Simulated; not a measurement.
Calculated with an electronic-structure code (gas phase, PBE0-D4/def2-TZVP geometries, no zero-point term in ΔE). CCSD(T)/CBS is the MP2 limit (def2-TZVPP, def2-QZVPP) plus CCSD(T) − MP2 in def2-TZVPP, frozen cores. DFT in def2-TZVPP. B3LYP here is the variant with VWN-RPA as its local correlation; programs differ in this. HSE06 is defined as in plane-wave codes. Elements past krypton have def2 core potentials. For I outer-core shells are correlated without core-valence functions, which leaves a few kJ/mol of doubt a bond.

Reaction (redistribution): `C[Si](Cl)(Cl)I` + `B[SiH2]Cl` → `Cl[Si](Cl)(Cl)I` + `B[SiH2]C`

`C[Si](Cl)(Cl)I`:

Cartesian coordinates in Å:
```
C -0.320 0.667 -0.771
Si 0.249 -0.532 0.511
Cl -0.839 -2.256 0.395
Cl 2.214 -1.002 0.211
I -0.001 0.402 2.740
H -0.198 0.227 -1.763
H 0.269 1.584 -0.711
H -1.373 0.909 -0.613
```

`B[SiH2]Cl`:

Cartesian coordinates in Å:
```
B -0.658 1.042 -0.083
Si 0.480 -0.604 0.008
Cl -0.434 -2.195 0.953
H -0.198 2.016 -0.604
H -1.767 1.102 0.352
H 0.836 -1.047 -1.368
H 1.741 -0.314 0.743
```

`Cl[Si](Cl)(Cl)I`:

Z-matrix (Å, degrees):
```
Si
Cl 1 2.027
Cl 1 2.027 2 108.9
I 1 2.410 2 110.0 3 120.7
Cl 1 2.027 2 108.9 3 -118.6
```

`B[SiH2]C`:

Z-matrix (Å, degrees):
```
Si
C 1 1.876
B 1 2.010 2 116.0
H 1 1.496 2 109.7 3 -120.9
H 1 1.495 2 109.8 3 122.6
H 2 1.092 1 110.7 3 -60.3
H 2 1.092 1 110.7 3 59.3
H 2 1.092 1 111.2 3 179.5
H 3 1.197 1 119.3 2 177.5
H 3 1.197 1 123.7 2 -3.1
```

```csv
level,ΔE (kJ/mol),difference from CCSD(T)/CBS
revPBE-D4,20.3,-6.3
BLYP-D4,23.1,-3.5
B97M-V,23.4,-3.2
r2SCANh-D4,26.0,-0.6
BHLYP-D4,28.5,1.9
PBE,22.9,-3.7
BLYP,25.5,-1.1
r2SCAN,25.3,-1.3
B3LYP,27.3,0.7
HSE06,25.5,-1.1
LC-ωPBE,26.5,-0.1
RPA@PBE/def2-TZVPP,26.4,-0.2
CCSD(T)/def2-SVP,23.6,-3.0
SCS-MP2/def2-TZVPP,27.7,1.1
CCSD(T)/def2-TZVPP,27.4,0.8
MP2/def2-QZVPP,26.1,-0.5
CCSD(T)/CBS,26.6,0
```

Largest T1 diagnostic among the species: 0.011.

Leaving LDA and LC-ωPBE aside and taking each functional with its dispersion term where it has one, the values spread over 8.1 kJ/mol, from revPBE-D4 to BHLYP-D4. From BLYP to BHLYP (50 % exact exchange), in def2-TZVPP and without D4, ΔE moves by +5.0 kJ/mol. In def2-TZVPP, CCSD(T) changes the Hartree–Fock value by −9.0 kJ/mol (the triples alone add −1.5 kJ/mol) and MP2 changes it by −9.8 kJ/mol.

CCSD(T)/CBS has its own doubt, a few kJ/mol and more with outer-core shells, so smaller differences from it don't rank the levels.

Wall times of runs on species here (5 to 10 atoms): CCSD(T)/def2-SVP single point (4 runs), 0.75 to 3.2 s each; revPBE-D4/def2-TZVPP single point (4 runs), 0.65 to 1.9 s each; PBE0-D4/def2-TZVPP single point (4 runs), 1.3 to 3.7 s each; r2SCANh-D4/def2-TZVPP single point (4 runs), 1.9 to 4.5 s each; PBE0-D4/def2-TZVP relaxation (4 runs), 8 to 20 s each; PBE0-D4/def2-TZVP vibrational analysis (4 runs), 22 to 96 s each. They ran on 2 to 4 threads of various AMD EPYC, Arm Neoverse and Intel Xeon processors. The hosts were shared, and the program was a development build.
